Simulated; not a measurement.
Several starts with the same atoms were relaxed. [Mo(O)3]+. Multiplicity 2 throughout.

Atoms are numbered as in this geometry, which each start damages in one way:

```xyz
4

Mo     0.0000     0.0000     0.0000
O     -1.1292    -1.1934    -0.1367
O     -0.0752     1.3223    -0.9817
O      1.2044    -0.1290     1.1184
```
Charge +1, spin multiplicity 2.

A. bond Mo1-O4 stretched by 0.5 A
B. positions of Mo1 and O3 exchanged
C. all coordinates scaled by 1.25
D. positions of Mo1 and O2 exchanged
E. bond Mo1-O3 stretched by 1.4 A

**Question.** Which starts end as the molecule drawn (same bond graph) with B3LYP (VWN5)-D3(BJ)/def2-TZVP with def2 ECPs, unrestricted?

**Answer.** A, C, E. The others end as: B → formed O–O (bonds: 3 Mo–O, 1 O–O); D → formed O–O (bonds: 3 Mo–O, 1 O–O).

```tsv
	first stationary point	ΔE (kcal/mol)
A	minimum	0.0
B	minimum	24.6
C	first-order saddle (C2v; mode on O/Mo; against the end: Mo–O 1.66/1.88 against 1.67/1.84 Å; sorted bond angles differing by up to 19°, the saddle being flat and the end pyramidal)	0.0
D	minimum	24.6
E	minimum	0.0
```

A symmetric start tends to keep its symmetry and may stop on a saddle point; such points were followed down their imaginary modes. ΔE is the electronic energy of the final structure above the lowest one found. Bonds are judged by distance (1.2 times the sum of covalent radii, 1.32 for bridging hydrogen, 1.5 where pieces are held stiffly; atoms across a flat four-ring of two O, N, S or halogen bridges, and doubly bridged s-block atoms, are not joined). These are local relaxations, not a global search.
Spin–orbit coupling is left out, which matters for heavy atoms. The multiplicity was held at 2; other spin states were not compared, and one may lie lower.
A, B, D, E: The run left the plane of its flat start without a push: numerical noise or an electronic solution of lower symmetry broke it.
